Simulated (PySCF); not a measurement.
# From orbital energies to the Hartree-Fock energy

System: H3BO2 (SMILES OBO), singlet, geometry from GFN2-xTB. Level: PySCF with HF/6-31+G*. Sums are taken with unrounded values, so a last digit can differ.

Occupied orbital energies (Eh, each doubly occupied): -20.58555, -20.57586, -7.63850, -1.39650, -1.35561, -0.78728, -0.74846, -0.63693, -0.57782, -0.56591, -0.50547, -0.50420. One-electron energy -375.35233 Eh, nuclear repulsion 67.29472 Eh.

Problem. Work out the total energy, and say why twice the sum of orbital energies isn't the electronic energy.

Solution. Twice the sum of the occupied levels is -111.75618 Eh. It holds the one-electron energy once and the electron-electron energy twice, since each pair is counted from both sides: 2Σε = E1 + 2 E2. So E2 = (-111.75618 - (-375.35233))/2 = 131.79807 Eh, and E = E1 + E2 + E_nuc = -176.25953 Eh. PySCF's converged energy is -176.25953 Eh.
